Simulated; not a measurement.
Te+, configuration [Ar] 3d10 4s2 4p5 4d10 5s2 5p4 (not the ground configuration).

Method: scalar-relativistic Kohn-Sham, r2SCAN, spin-polarised, spherical densities, finite nucleus; open shells are filled with parallel spins first (spin-orbit coupling, left out, can overturn this in heavy ions); meta-GGA in the generalised Kohn-Sham scheme; Fermi nuclear charge, rms radius 4.7423 fm; computed with a radial shooting solver on a logarithmic mesh with Libxc functionals.

Energy parts (eV):
part                       energy
total                 -184781.821
kinetic                193606.924
electron-nucleus      -446097.297
Hartree                 72474.989
exchange-correlation    -4766.437

Orbitals (lengths in bohr, moments of r in powers of bohr; r(90%) holds 90 % of the orbital's charge):
orbital  occ.  eigenvalue (eV)     <r^2>  r(90%)      <r^4>
1s up       1        -31707.22  0.001048  0.0500  2.877e-06
1s down     1        -31706.60  0.001048  0.0500  2.876e-06
2s up       1        -4896.564   0.01693   0.185  0.0004929
2s down     1        -4896.414   0.01693   0.185  0.0004928
2p up       3        -4394.934   0.01340   0.170  0.0003562
2p down     3        -4394.485   0.01340   0.170  0.0003562
3s up       1        -997.4053    0.1181   0.472    0.02124
3s down     1        -997.0990    0.1181   0.472    0.02122
3p up       3        -833.2197    0.1186   0.480    0.02242
3p down     3        -832.7938    0.1185   0.479    0.02239
3d up       5        -585.3552    0.1042   0.466    0.01992
3d down     5        -584.8715    0.1042   0.466    0.01988
4s up       1        -187.4361    0.6522    1.09     0.6249
4s down     1        -185.3953    0.6547    1.10     0.6296
4p up       3        -135.7919    0.7522    1.19     0.8607
4p down     2        -133.8973    0.7553    1.19     0.8667
4d up       5         -59.8685     1.045    1.44      1.879
4d down     5         -58.2136     1.047    1.44      1.875
5s up       1         -27.2000     4.368    2.86      28.69
5s down     1         -25.1044     4.402    2.88      29.43
5p up       3         -16.2725     6.165    3.42      58.87
5p down     1         -14.2795     6.400    3.51      65.05

The highest occupied level is 5p down at -14.279 eV. Summed over all electrons, <r^2> = 51.30 bohr^2, which gives a Langevin (diamagnetic) susceptibility term of -40.6 x 10^-6 cm^3/mol. Spin moment in Bohr magnetons: 3. The electron density at the nucleus is 2.349e+05 e/bohr^3 (large components only). The density falls to 0.001 e/bohr^3 at r = 4.21 bohr.

The calculation behind this took 0.24 s (wall time) on one thread (processor not recorded).
